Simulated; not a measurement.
Consider the substitution at a C–Si bond: `C[SiH](C)S[SiH2]Cl` + `[OH][Ga]([OH])[Cl]` → `C[O][Ga]([OH])[Cl]` + `C[SiH2]S[SiH2]Cl`.

Calculated with an electronic-structure code (gas phase, PBE0-D4/def2-TZVP geometries, no zero-point term in ΔE). CCSD(T)/CBS adds triple-zeta CCSD(T) − MP2 to the extrapolated MP2 energy (def2 sets, frozen cores). For Ga outer-core shells are correlated without core-valence functions, which leaves a few kJ/mol of doubt a bond. Scalar relativity is left out up to krypton. One conformer a species, not always the lowest.

`C[SiH](C)S[SiH2]Cl`:

Z-matrix (Å, degrees):
```
C
Si 1 1.862
H 1 1.092 2 110.7
H 1 1.094 2 110.2 3 120.1
H 1 1.092 2 110.8 3 -120.1
C 2 1.865 1 111.9 3 -59.9
S 2 2.168 1 109.8 3 65.2
H 2 1.487 1 110.2 3 177.3
H 6 1.094 2 108.9 1 -63.5
H 6 1.092 2 111.8 1 55.4
H 6 1.092 2 111.6 1 177.2
Si 7 2.106 2 102.1 1 -89.2
Cl 12 2.065 7 113.1 2 57.2
H 12 1.479 7 106.8 2 175.6
H 12 1.479 7 112.5 2 -62.2
```

`[OH][Ga]([OH])[Cl]`:

Z-matrix (Å, degrees):
```
Ga
O 1 1.766
Cl 1 2.121 2 119.0
O 1 1.772 2 119.7 3 180.0
H 2 0.961 1 112.5 3 -180.0
H 4 0.960 1 113.7 2 180.0
```

`C[O][Ga]([OH])[Cl]`:

Cartesian coordinates in Å:
```
C -1.582 0.162 -0.111
O -0.302 0.591 0.297
Ga 1.188 -0.302 -0.019
O 2.732 0.344 0.545
Cl 1.147 -2.145 -1.068
H -1.566 -0.798 -0.640
H -2.023 0.910 -0.776
H -2.228 0.057 0.766
H 2.633 1.181 1.006
```

`C[SiH2]S[SiH2]Cl`:

```xyz
12

C    -1.332   -1.284    0.823
Si    0.057   -1.113   -0.403
S     1.716   -0.023    0.426
Si    1.084    1.846   -0.352
Cl    2.133    3.325    0.604
H    -0.989   -1.804    1.720
H    -2.158   -1.852    0.387
H    -1.706   -0.302    1.120
H     0.589   -2.437   -0.811
H    -0.401   -0.380   -1.618
H     1.367    1.959   -1.801
H    -0.359    2.067   -0.094
```

| level | ΔE (kcal/mol) |
| --- | --- |
| MP2/def2-TZVPP | 28.6 |
| SCS-MP2/def2-QZVPP | 26.8 |

Question: What does CCSD(T)/CBS give? (Best estimate.)

Answer: Computed: +27.4 kcal/mol. The listed levels differ from it by 1.2, -0.6 kcal/mol.

Largest T1 diagnostic among the species: 0.013.

In def2-TZVPP, CCSD(T) changes the Hartree–Fock value by +4.2 kcal/mol (the triples alone add +0.5 kcal/mol) and MP2 changes it by +6.3 kcal/mol. The D4 term adds +2.1 kcal/mol with B3LYP and +1.3 kcal/mol with PBE0; it sums over pairs of atoms, weighted by their polarisabilities, and B3LYP, whose exchange is more repulsive, gets the larger term.

B3LYP here is the variant with VWN-RPA as its local correlation; programs differ in this.

CCSD(T)/CBS has its own doubt, a few kJ/mol and more with outer-core shells, so smaller differences from it don't rank the levels.

Wall times of runs on species here (6 to 15 atoms): PBE0-D4/def2-TZVPP single point (4 runs), 1.9 to 12 s each on 2 to 4 threads, plus one NVIDIA H100 GPU for one of the runs; MP2/def2-QZVPP single point (4 runs), 7.5 to 18 s each on 2 to 4 threads, plus one NVIDIA H100 GPU for 2 of the runs; CCSD(T)/def2-TZVPP single point (4 runs), 7.5 to 60 s each on 2 to 4 threads, plus one NVIDIA H100 GPU for 2 of the runs; PBE0-D4/def2-TZVP relaxation (4 runs), 16 to 54 s each on 2 to 4 threads, plus one NVIDIA H100 GPU for 2 of the runs; PBE0-D4/def2-TZVP vibrational analysis, 78 s on 2 threads. They ran on AMD EPYC 7R13 or Intel Xeon 6975P-C (where recorded). Some hosts and some GPUs were shared, and the program was a development build.
